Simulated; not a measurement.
Cf XIX, 80 electrons, occupied as [Hg]. All-electron calculation, non-relativistic Kohn-Sham, PBE, spin-polarised, spherical densities, point nucleus; relativity is left out, which matters for an element this heavy. Program: a radial shooting solver on a logarithmic mesh with Libxc functionals.

Normalised radial functions P(r) = r R(r), r in bohr:

r,5p,5d,6s
0.001198,0.0034,0.0000,0.0547
0.001816,0.0077,0.0001,0.0779
0.002775,0.0171,0.0003,0.1076
0.00424,0.0371,0.0011,0.1400
0.006479,0.0774,0.0036,0.1640
0.009901,0.1517,0.0116,0.1568
0.01501,0.2664,0.0342,0.0867
0.02293,0.4002,0.0944,-0.0669
0.03505,0.4354,0.2275,-0.2374
0.05355,0.1683,0.4413,-0.2188
0.08183,-0.3987,0.5845,0.1311
0.125,-0.5680,0.2770,0.3678
0.1895,0.3052,-0.5174,-0.1411
0.2896,0.8424,-0.7328,-0.4730
0.4426,-0.5332,0.4775,0.4613
0.6763,-1.4836,1.4074,0.3964
1.033,-0.6587,0.7867,-1.0210
1.567,-0.0715,0.1251,-0.7993
2.394,-0.0011,0.0034,-0.0967
3.658,0.0000,0.0000,-0.0011

5p: eigenvalue -591.95 eV, 3 radial nodes at r = 0.0615, 0.169, 0.390 bohr, <r> = 0.681 bohr, 90 % of the charge inside 0.957 bohr. 5d: eigenvalue -484.63 eV, 2 radial nodes at r = 0.147, 0.387 bohr, <r> = 0.723 bohr, 90 % of the charge inside 1.03 bohr. 6s: eigenvalue -326.15 eV, 5 radial nodes at r = 0.0195, 0.0719, 0.175, 0.371, 0.760 bohr, <r> = 1.20 bohr, 90 % of the charge inside 1.65 bohr.

Run time: the run behind this took 0.25 s of wall time on one thread (processor not recorded).
